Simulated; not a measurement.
Isolated molecules relaxed with PBE0-D4/def2-TZVP; ΔE leaves out vibrations. CCSD(T)/CBS adds triple-zeta CCSD(T) − MP2 to the extrapolated MP2 energy (def2 sets, frozen cores). This one scheme is used for every species. Functionals use def2-TZVPP. B3LYP here is the variant with VWN-RPA as its local correlation; programs differ in this. One conformer a species, not always the lowest.

Consider the substitution at a C–N bond: `CCNN` + `CC(C)(C)N` → `CCNC(C)(C)C` + `NN`.

```json
{"level": "revPBE-D4", "ΔE (kcal/mol)": "4.7", "difference from CCSD(T)/CBS": "-0.2"}
{"level": "B3LYP-D4", "ΔE (kcal/mol)": "4.9", "difference from CCSD(T)/CBS": "0.0"}
{"level": "ωB97M-V", "ΔE (kcal/mol)": "4.8", "difference from CCSD(T)/CBS": "-0.1"}
{"level": "B3LYP", "ΔE (kcal/mol)": "6.7", "difference from CCSD(T)/CBS": "1.8"}
{"level": "r2SCANh", "ΔE (kcal/mol)": "6.0", "difference from CCSD(T)/CBS": "1.1"}
{"level": "CAM-B3LYP", "ΔE (kcal/mol)": "6.3", "difference from CCSD(T)/CBS": "1.4"}
{"level": "LC-ωPBE", "ΔE (kcal/mol)": "5.7", "difference from CCSD(T)/CBS": "0.8"}
{"level": "HF/def2-SVP", "ΔE (kcal/mol)": "7.5", "difference from CCSD(T)/CBS": "2.6"}
{"level": "MP2/def2-SVP", "ΔE (kcal/mol)": "5.8", "difference from CCSD(T)/CBS": "0.9"}
{"level": "CCSD(T)/def2-TZVPP", "ΔE (kcal/mol)": "4.8", "difference from CCSD(T)/CBS": "-0.1"}
{"level": "CCSD(T)/CBS", "ΔE (kcal/mol)": "4.9", "difference from CCSD(T)/CBS": "0"}
```

Largest T1 diagnostic among the species: 0.009.

Leaving LDA and LC-ωPBE aside and taking each functional with its dispersion term where it has one, the values, not all of them listed here, spread over 1.3 kcal/mol, from revPBE-D4 to B2PLYP. LDA lies −1.4 kcal/mol from PBE without D4. The D4 term adds −1.8 kcal/mol with B3LYP and −1.2 kcal/mol with PBE0; it sums over pairs of atoms, weighted by their polarisabilities, and B3LYP, whose exchange is more repulsive, gets the larger term. In def2-TZVPP, CCSD(T) changes the Hartree–Fock value by −2.5 kcal/mol (the triples alone add −0.3 kcal/mol) and MP2 changes it by −2.6 kcal/mol.

CCSD(T)/CBS has its own doubt, a few kJ/mol and more with outer-core shells, so smaller differences from it don't rank the levels.

Wall times of runs on species here (6 to 22 atoms): LC-wPBE/def2-TZVPP single point (3 runs), 0.8 to 3.7 s each on 2 to 4 threads, plus one NVIDIA H100 GPU for one of the runs; PBE-D4/def2-TZVPP single point (4 runs), 1 to 4.4 s each on 2 to 4 threads, plus one NVIDIA H100 GPU for one of the runs; B3LYP-D4/def2-TZVPP single point (4 runs), 1 to 11 s each on 2 to 4 threads, plus one NVIDIA H100 GPU for one of the runs; PBE0-D4/def2-TZVP vibrational analysis (3 runs), 9 s to 5.1 min each on 2 to 4 threads. The processor was AMD EPYC 9R45 (where recorded). Some hosts and some GPUs were shared with other jobs. The program was a development build.
